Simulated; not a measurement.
Consider the formal hydrolysis of the Al–C bond: `C[CH2][Al]([OH])[Cl]` + H₂O → `[OH][Al]([OH])[Cl]` + ethane.

Gas-phase electronic energies from the program, PBE0-D4/def2-TZVP geometries. CCSD(T)/CBS is the MP2 limit (def2-TZVPP, def2-QZVPP) plus CCSD(T) − MP2 in def2-TZVPP, frozen cores. This one scheme is used for every species. Functionals use def2-TZVPP. One conformer a species, not always the lowest.

```json
{"level": "r2SCAN", "ΔE (kcal/mol)": "-34.2"}
{"level": "BHLYP", "ΔE (kcal/mol)": "-36.1"}
```

What does CCSD(T)/CBS give? (Estimate.)

The program gave: -32.6 kcal/mol. The listed levels differ from it by -1.6, -3.5 kcal/mol.

Largest T1 diagnostic among the species: 0.011.

From BLYP to BHLYP (50 % exact exchange), in def2-TZVPP and without D4, ΔE moves by −1.5 kcal/mol. In def2-TZVPP, CCSD(T) changes the Hartree–Fock value by +4.5 kcal/mol (the triples alone add +0.7 kcal/mol) and MP2 changes it by +4.1 kcal/mol.

CCSD(T)/CBS has its own doubt, a few kJ/mol and more with outer-core shells, so smaller differences from it don't rank the levels.

Wall times of runs on species here (3 to 11 atoms): PBE0-D4/def2-TZVPP single point (4 runs), 0.2 to 3 s each; PBE0-D4/def2-TZVP vibrational analysis (4 runs), 0.8 s to 2.5 min each. They ran on 2 to 4 threads of Arm Neoverse V2 (where recorded). Some hosts were shared, and the program was a development build.
